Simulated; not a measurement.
Starting geometry of a relaxation: ZnH2, start shape: linear.

```xyz
3

Zn     0.0000     0.0000     0.0000
H      0.0000     0.0000     1.4813
H      0.0000     0.0000    -1.4813
```
Charge 0, spin multiplicity 1.

**Question.** Describe the outcome of relaxing it with frozen-core CCSD(T)/def2-TZVP, restricted.

**Answer.** After 4 energy evaluations the energy has fallen by 1.22 kcal/mol and the intended bonds are there, in a shape that is linear. The end point (D∞h): minimum.

Final distances Zn1–H2 1.542 Å, Zn1–H3 1.542 Å; angles at Zn1 180°.

Frozen core orbitals: 5, fewer than the noble-gas cores hold. Bonds are judged by distance (1.2 times the sum of covalent radii, 1.32 for bridging hydrogen, 1.5 where pieces are held stiffly; atoms across a flat four-ring of two O, N, S or halogen bridges, and doubly bridged s-block atoms, are not joined).

The first relaxation and Hessian took about 90 core-seconds (a rough figure).
